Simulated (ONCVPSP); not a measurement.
Am (Z = 95): excitation energies, all-electron against ONCV

* Element: americium
* Generator: ONCVPSP 4.0.1
* Type: optimised norm-conserving Vanderbilt (ONCV)
* Functional: PBEsol
* Relativity: scalar-relativistic
* Frozen core: [Xe] 4f14 5d10 5f7
* Valence charge: 10
* Reference configuration: 6s2 6p6 7s1.75 7p0.25
* Partial waves: 6s+7s: rc 2.30 bohr, ncon 4, nbas 7, qcut 5.8 1/bohr, 2 projectors; 6p+7p: rc 2.50 bohr, ncon 3, nbas 6, qcut 5.3 1/bohr, 2 projectors; d scattering state at 0.47 Ha: rc 2.60 bohr, ncon 5, nbas 9, qcut 3.9 1/bohr, 2 projectors, debl 2.1 Ha
* Local potential: polynomial inside 1.85 bohr (lpopt 5, dvloc0 0 Ha)
* Core correction: polynomial model core, fcfact 0.25

In the d channel the program set the typed energies aside and used 0.050, 2.150 Ha.

Energies are relative to the spin-unpolarised reference configuration 6s2 6p6 7s1.75 7p0.25; without spin polarisation the order of configurations can differ from experiment. Not all tests gave a result: 1 of 4 tests not solved or not reliable.

```
valence configuration  charge  ΔE all-electron (eV)  error AE − PS (meV)
      6s2 6p6 7s2 7p0       0                -0.756                 -0.5
      6s2 6p6 7s1 7p0      +1                 5.664                  -41
      6s2 6p5 7s2 7p0      +1                26.773                 -574
```

Levels in the configuration 6s2 6p6 7s1 7p0:

| level | all-electron (eV) | pseudo (eV) |
| --- | --- | --- |
| 6s | -57.244 | -57.582 |
| 6p | -29.249 | -29.517 |
| 7s | -9.036 | -9.133 |

Note: no bound ghost flagged; GHOST(+) flagged for s at 112.8 eV.

Run time: the ONCVPSP run behind this took 6.1 s of wall time on one thread (processor not recorded).
